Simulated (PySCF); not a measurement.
Predicted microwave data (PBE0/pcSseg-1 in PySCF (dipole) on a GFN2-xTB geometry, gas phase) for one isomer of C7H10OSSi:

```
Rotational constants : A = 2849, B = 416.0, C = 392.1 MHz
Dipole components    : |μa| = 1.94 D, |μb| = 1.90 D, |μc| = 2.11 D
Inertial defect      : -103.36 u·Å²
κ                    : -0.98
```

Question: Which structure is it? (One computed conformer of each.)
A. `[CH3:1][c:2]1[cH:3][cH:4][c:5]([SH:6])[c:7]([O:8][SiH3:9])[cH:10]1` with C4–C5–S6–H 180°, C5–C7–O8–Si9 180°
B. `[CH:1]#[C:2][CH2:3][C@@H:4]1[CH2:5][SiH2:6][CH:7]=[CH:8][S@@:9]1=[O:10]` with C2–C3–C4–C5 -64°, C3–C4–C5–Si6 -150°, C4–C5–Si6–C7 -26°, C5–Si6–C7–C8 43°, C7–C8–S9–O10 32°
C. `[CH:1]#[C:2][C@@H:3]1[CH:4]=[C:5]([S:6][CH3:7])[CH2:8][O:9][SiH2:10]1` with C4–C5–S6–C7 6°, C2–C3–C4–C5 -169°, C4–C5–C8–O9 39°, C5–C8–O9–Si10 -28°, C8–O9–Si10–C3 -10°
D. `[CH3:1][C:2](=[O:3])[CH2:4][SiH2:5][c:6]1[cH:7][cH:8][cH:9][s:10]1` with C1–C2–C4–Si5 -97°, C2–C4–Si5–C6 177°, C4–Si5–C6–C7 3°
E. `[CH3:1][C:2]#[C:3]/[CH:4]=[CH:5]\[Si@H:6]1[O:7][CH2:8][CH2:9][S:10]1` with C4–C5–Si6–O7 162°, C5–Si6–O7–C8 139°, Si6–O7–C8–C9 -41°, O7–C8–C9–S10 45°, C8–C9–S10–Si6 -27°
F. `[CH:1]#[C:2][CH2:3][C@@H:4]1[CH2:5][SiH2:6][CH:7]=[CH:8][S@:9]1=[O:10]` with C2–C3–C4–C5 -72°, C3–C4–C5–Si6 -173°, C4–C5–Si6–C7 2°, C5–Si6–C7–C8 28°, C7–C8–S9–O10 -164°

Answer: D. It is CC(=O)C[SiH2]c1cccs1, a near-prolate asymmetric top, point group C1. The candidates at the same level (rigid rotor, commonest isotopes):

| SMILES | A (MHz) | B (MHz) | C (MHz) | μa (D) | μb (D) | μc (D) | Δ (u·Å²) | point group | rotor |
| --- | --- | --- | --- | --- | --- | --- | --- | --- | --- |
| C#C[C@@H]1C=C(SC)CO[SiH2]1 | 1382 | 713.0 | 492.1 | 0.58 | 1.57 | 0.51 | -47.49 | C1 | asymmetric top |
| C#CC[C@@H]1C[SiH2]C=C[S@@]1=O | 1847 | 707.3 | 613.9 | 1.38 | 1.16 | 2.58 | -164.88 | C1 | asymmetric top |
| Cc1ccc(S)c(O[SiH3])c1 | 1103 | 847.1 | 483.2 | 0.28 | 2.48 | 0.05 | -8.89 | – | asymmetric top |
| CC(=O)C[SiH2]c1cccs1 | 2849 | 416.0 | 392.1 | 1.94 | 1.90 | 2.11 | -103.36 | C1 | near-prolate asymmetric top |
| CC#C/C=C\[Si@H]1OCCS1 | 1903 | 516.2 | 456.2 | 0.40 | 0.02 | 0.33 | -136.83 | C1 | near-prolate asymmetric top |
| C#CC[C@@H]1C[SiH2]C=C[S@]1=O | 1345 | 792.1 | 553.5 | 0.95 | 3.45 | 0.23 | -100.58 | C1 | asymmetric top |

`C#CC[C@@H]1C[SiH2]C=C[S@]1=O` has B 90 % too high; `C#C[C@@H]1C=C(SC)CO[SiH2]1` has B 71 % too high; `Cc1ccc(S)c(O[SiH3])c1` has B 104 % too high; `CC#C/C=C\[Si@H]1OCCS1` has A 33 % too low; `C#CC[C@@H]1C[SiH2]C=C[S@@]1=O` has B 70 % too high. No structure here is proved a minimum.

Time and hardware: 6 timed runs behind this (PBE0/pcSseg-1 NMR shielding; inputs of 20 atoms) took 65 s to 1.8 min of wall time each (median 85 s), on one thread of Arm Neoverse N1 or Arm Neoverse V1. The hosts were shared with other jobs, which can slow a run.
